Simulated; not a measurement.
Reactions of CH$_{10}$N$_{2}$Si$_{2}$ (`C[SiH](N)[SiH2]N`).

Computed with an electronic-structure code on PBE0-D4/def2-TZVP structures; ΔE is electronic, products minus reactants. CCSD(T)/CBS adds triple-zeta CCSD(T) − MP2 to the extrapolated MP2 energy (def2 sets, frozen cores). This one scheme is used for every species. Functionals use def2-TZVPP. Elements past krypton have def2 core potentials. For Br, Cd, Ge, In outer-core shells are correlated without core-valence functions, which leaves a few kJ/mol of doubt a bond. Scalar relativity is left out up to krypton. Each species was taken in one conformer, which may not be the lowest.

```csv
reaction,CCSD(T)/CBS(def2) (kJ/mol)
`C[SiH](N)[SiH2]N` + HCl → `C[SiH](N)Cl` + `N[SiH3]`,-129
`C[SiH](N)[SiH2]N` + `N#CN` → `C[SiH](N)NC#N` + `N[SiH3]`,-92
`C[SiH](N)[SiH2]N` → `N[SiH3]` + `C[Si]N`,?
`C[SiH](N)[SiH2]N` + H₂O → `C[SiH](N)[SiH2]O` + NH₃,-38
`C[SiH](N)[SiH2]N` + `[Br][InH2]` → `[CH3][InH][Br]` + `N[SiH2][SiH2]N`,10
`C[SiH](N)[SiH2]N` + `[OH][Cd][OH]` → `C[O][Cd][OH]` + `N[SiH2][SiH2]N`,?
`C[SiH](N)[SiH2]N` + `C[O][AlH][Cl]` → `C[SiH](N)[AlH][Cl]` + `CO[SiH2]N`,?
`C[SiH](N)[SiH2]N` + `[NH2][GeH2][F]` → `C[SiH](N)[GeH2][NH2]` + `N[SiH2]F`,-103
`C[SiH](N)[SiH2]N` + H₂O → `C[SiH](N)O` + `N[SiH3]`,-119
`C[SiH](N)[SiH2]N` + BH₃ → `B[SiH2][SiH](C)N` + NH₃,44
```

Question: Fill in the missing values. (Best estimate.)

Answer: Computed: `C[SiH](N)[SiH2]N` → `N[SiH3]` + `C[Si]N`: +148.0 kJ/mol; `C[SiH](N)[SiH2]N` + `[OH][Cd][OH]` → `C[O][Cd][OH]` + `N[SiH2][SiH2]N`: +112.9 kJ/mol; `C[SiH](N)[SiH2]N` + `C[O][AlH][Cl]` → `C[SiH](N)[AlH][Cl]` + `CO[SiH2]N`: +25.9 kJ/mol.

Largest T1 diagnostic: 0.017, for `C[O][Cd][OH]`.

Wall-clock times of runs on species here (2 to 15 atoms): PBE0-D4/def2-TZVPP single point (24 runs), 0.2 to 4.2 s each on 2 to 4 threads, plus one NVIDIA H100 GPU for 2 of the runs; PBE0-D4/def2-TZVP vibrational analysis (18 runs), 0.8 s to 2.8 min each on 2 to 4 threads, plus one NVIDIA H100 GPU for one of the runs. They ran on various AMD EPYC, Arm Neoverse and Intel Xeon processors (where recorded). Some hosts and some GPUs were shared with other jobs. The program was a development build.
